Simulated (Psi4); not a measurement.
F$_{5}$Si$_{2}$, charge +1, singlet, at a GFN2-xTB geometry (a state made from the parent by changing its charge); CCSD(T)/STO-3G (Psi4).

Here is a job for Psi4.
```
memory 2 GB

molecule mol {
1 1
  F     2.049447   -1.472358    0.085346
  Si    1.238797   -0.141977    0.012052
  F     2.314728    0.985506   -0.042440
  Si   -1.085740    0.117108   -0.008311
  F    -1.600826   -0.318804    1.395069
  F    -1.370639    1.623111   -0.284226
  F    -1.630798   -0.778771   -1.159568
}

set basis sto-3g
set reference rhf

energy('ccsd(t)')
print_variables()
```

Question: Predict the main parts of the log of this Psi4 run.

Answer: 
```
   => Loading Basis Set <=

    Name: STO-3G
    Role: ORBITAL
    Keyword: BASIS

         ---------------------------------------------------------
                                   SCF
               by Justin Turney, Rob Parrish, Andy Simmonett
                          and Daniel G. A. Smith
                              RHF Reference
         ---------------------------------------------------------

  ==> Geometry <==

    Molecular point group: c1
    Full point group: C1

    Geometry (in Angstrom), charge = 1, multiplicity = 1:

       Center              X                  Y                   Z               Mass
    ------------   -----------------  -----------------  -----------------  -----------------
         F            2.051045105131    -1.472617537026     0.085385020782    18.998403162730
         SI           1.240395105131    -0.142236537026     0.012091020782    27.976926534650
         F            2.316326105131     0.985246462974    -0.042400979218    18.998403162730
         SI          -1.084141894869     0.116848462974    -0.008271979218    27.976926534650
         F           -1.599227894869    -0.319063537026     1.395108020782    18.998403162730
         F           -1.369040894869     1.622851462974    -0.284186979218    18.998403162730
         F           -1.629199894869    -0.779030537026    -1.159528979218    18.998403162730

  Running in c1 symmetry.

  Rotational constants: A =      0.09123  B =      0.03665  C =      0.03263 [cm^-1]
  Rotational constants: A =   2735.12438  B =   1098.64558  C =    978.11729 [MHz]
  Nuclear repulsion =  488.180650747743186

  Charge       = 1
  Multiplicity = 1
  Electrons    = 72
  Nalpha       = 36
  Nbeta        = 36

  ==> Algorithm <==

  SCF Algorithm Type is PK.
  DIIS enabled.
  MOM disabled.
  Fractional occupation disabled.
  Guess Type is SAD.
  Energy threshold   = 1.00e-08
  Density threshold  = 1.00e-08
  Integral threshold = 1.00e-12

  ==> Primary Basis <==

  Basis Set: STO-3G
    Blend: STO-3G
    Number of shells: 25
    Number of basis functions: 43
    Number of Cartesian functions: 43
    Spherical Harmonics?: true
    Max angular momentum: 1

  ==> Integral Setup <==

  Using in-core PK algorithm.
   Calculation information:
      Number of atoms:                   7
      Number of AO shells:              25
      Number of primitives:             75
      Number of atomic orbitals:        43
      Number of basis functions:        43

      Integral cutoff                 1.00e-12
      Number of threads:                 1

  Performing in-core PK
  Using 895862 doubles for integral storage.
  We computed 32597 shell quartets total.
  Whereas there are 52975 unique shell quartets.

  ==> DiskJK: Disk-Based J/K Matrices <==

    J tasked:                  Yes
    K tasked:                  Yes
    wK tasked:                  No
    Schwarz Cutoff:          1E-12

  Minimum eigenvalue in the overlap matrix is 3.4277413882E-01.
  Reciprocal condition number of the overlap matrix is 1.9436496743E-01.
    Using symmetric orthogonalization.

  ==> Pre-Iterations <==

  SCF Guess: Superposition of Atomic Densities via on-the-fly atomic UHF (no occupation information).

   -------------------------
    Irrep   Nso     Nmo
   -------------------------
     A         43      43
   -------------------------
    Total      43      43
   -------------------------

  ==> Iterations <==

                        Total Energy        Delta E     RMS |[F,P]|

   @RHF iter SAD: -1058.65462686859132   -1.05865e+03   0.00000e+00
   @RHF iter   1: -1061.01914827360179   -2.36452e+00   1.22518e-02 ADIIS/DIIS
   @RHF iter   2: -1061.27680587564828   -2.57658e-01   3.89802e-03 ADIIS/DIIS
   @RHF iter   3: -1061.29749945343974   -2.06936e-02   7.79943e-04 ADIIS/DIIS
   @RHF iter   4: -1061.29915367774856   -1.65422e-03   1.99290e-04 ADIIS/DIIS
   @RHF iter   5: -1061.29928696120464   -1.33283e-04   5.02590e-05 DIIS
[...]
  @RHF Final Energy: -1061.29929598745662
    Total Energy =                      -1061.2992959874566168
[...]
     6        -0.195749134299305    6.922e-04    0.014322    0.093192    0.093192    0.150222
     7        -0.195750493461046    2.619e-04    0.014344    0.093423    0.093423    0.150187
     8        -0.195745511065603    7.531e-05    0.014343    0.093427    0.093427    0.150173
     9        -0.195745512069054    3.180e-05    0.014343    0.093429    0.093429    0.150170
    10        -0.195745455037860    1.411e-05    0.014343    0.093429    0.093429    0.150169
    11        -0.195745374598753    4.348e-06    0.014343    0.093428    0.093428    0.150169
    12        -0.195745494157056    1.726e-06    0.014343    0.093428    0.093428    0.150169
    13        -0.195745437587381    7.193e-07    0.014343    0.093428    0.093428    0.150169
    14        -0.195745429172914    2.882e-07    0.014343    0.093428    0.093428    0.150169
    15        -0.195745425752077    1.290e-07    0.014343    0.093428    0.093428    0.150169
    16        -0.195745422274755    6.549e-08    0.014343    0.093428    0.093428    0.150169

    Iterations converged.

    Largest TIA Amplitudes:
             24   0        -0.0696101037
             26   0        -0.0619536163
             27   1         0.0298893909
             35   1        -0.0275877253
             23   2         0.0242285778
             21   1         0.0240463142
             22   3         0.0226702702
             26   4         0.0197330547
             25   6         0.0188521875
             27   5        -0.0185079354

    Largest TIjAb Amplitudes:
     35  35   1   1        -0.0580620568
     29  29   0   0        -0.0506479359
     28  29   5   0         0.0322001039
     29  28   0   5         0.0322001039
     26  26   0   0        -0.0316589200
     35  35   2   2        -0.0313972576
     33  33   3   3        -0.0290011385
     34  34   3   3        -0.0286639306
     23  23   2   2        -0.0286243536
     29  35   0   2         0.0281088678

    SCF energy       (wfn)                    = -1061.299295987456617
    Reference energy (file100)                = -1061.299295987455253

    Opposite-spin MP2 correlation energy      =   -0.133780805278970
    Same-spin MP2 correlation energy          =   -0.038874820667447
    Singles MP2 correlation energy            =   -0.000000000000000
    MP2 correlation energy                    =   -0.172655625946417
      * MP2 total energy                      = -1061.471951613401643

    Opposite-spin CCSD correlation energy     =   -0.155627996627432
    Same-spin CCSD correlation energy         =   -0.040117425647323
    Singles CCSD correlation energy           =    0.000000000000000
    CCSD correlation energy                   =   -0.195745422274755
      * CCSD total energy                     = -1061.495041409729993

            **************************
            *                        *
            *        CCTRIPLES       *
            *                        *
            **************************

    Wave function   =    CCSD_T
    Reference wfn   =      RHF

    Nuclear Rep. energy (wfn)                =  488.180650747743186
    SCF energy          (wfn)                = -1061.299295987456617
    Reference energy    (file100)            = -1061.299295987455253
    CCSD energy         (file100)            =   -0.195745422274755
    Total CCSD energy   (file100)            = -1061.495041409729993

    Number of ijk index combinations:             8436
    Approx. words needed per explicit thread:            1372
    Number of threads for explicit ijk threading:    1

    MKL num_threads set to 1 for explicit threading.

    (T) energy                                =   -0.019521977165272
      * CCSD(T) total energy                  = -1061.514563386895361

  Variable Map:
  ----------------------------------------------------------------------------
[...]
  Array Variable Map:
  ----------------------------------------------------------------------------
[...]
[...]
```
